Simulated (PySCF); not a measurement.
These compounds are isomers of formula C₄H₅N₃.

A. `InChI=1S/C4H5N3/c1-2-7-5-3-4-6-7/h2-4H,1H2`
B. SMILES C=Cc1ncn[nH]1
C. `C1=CC(N)=CN=N1`

Spectrum 1. $^{13}$C{$^{1}$H} NMR (computed): δ 158.2 (C), 156.2 (CH), 130.9 (CH2), 127.5 (CH).

Spectrum 2. $^{13}$C{$^{1}$H} NMR (computed): δ 153.7 (CH), 147.0 (C), 142.3 (CH), 110.6 (CH).

Spectrum 3. $^{13}$C{$^{1}$H} NMR (computed): δ 139.8 (CH), 139.7 (CH), 109.8 (CH2).

- NMR shieldings at PBE0/pcSseg-1/GIAO
- spin–spin couplings from B3LYP/pcJ-1 (spin–dipole term left out of most H,H and C,H couplings)
- coordinates at the GFN2-xTB level
- program: PySCF
- equivalent nuclei averaged, in vacuum, single conformer, non-relativistic

Shifts are taken against calculated references (same method and geometry level): $^{13}$C (σ = 186.93 ppm) against TMS. Shifts are as computed. Against solution values, carbons near 30 ppm lie about +3 ppm off and those near 130 ppm about +5 ppm. Of 1309 compounds with measured shifts, 239 miss one by over three times the rms of a fit or turn the order of signals round; such compounds aren't used in these exercises.

**Question.** Match each spectrum to its structure.

**Answer.** 1–B, 2–C, 3–A.

- Spectrum 1 (B): 4 $^{13}$C signals; δC 130.9 is a terminal =CH2 carbon; δC 127.5 is an alkene CH.
- Spectrum 2 (C): 4 $^{13}$C signals; δC 153.7 is an aromatic CH next to a ring nitrogen; δC 147.0 is an aromatic carbon bearing nitrogen.
- Spectrum 3 (A): 3 $^{13}$C signals; δC 139.8 is an alkene CH; δC 109.8 is a terminal =CH2 carbon.

Wall-clock times with 12 atoms in the input: PBE0/pcSseg-1 NMR shielding (3 runs), 18 to 49 s each; B3LYP/pcJ-1 indirect spin-spin coupling (2 runs), 58 to 95 s each. They ran on one thread of Arm Neoverse V1 or Intel Xeon 6975P-C (where recorded). The times give a sense of scale, and aren't a controlled comparison. Some hosts were shared with other jobs.
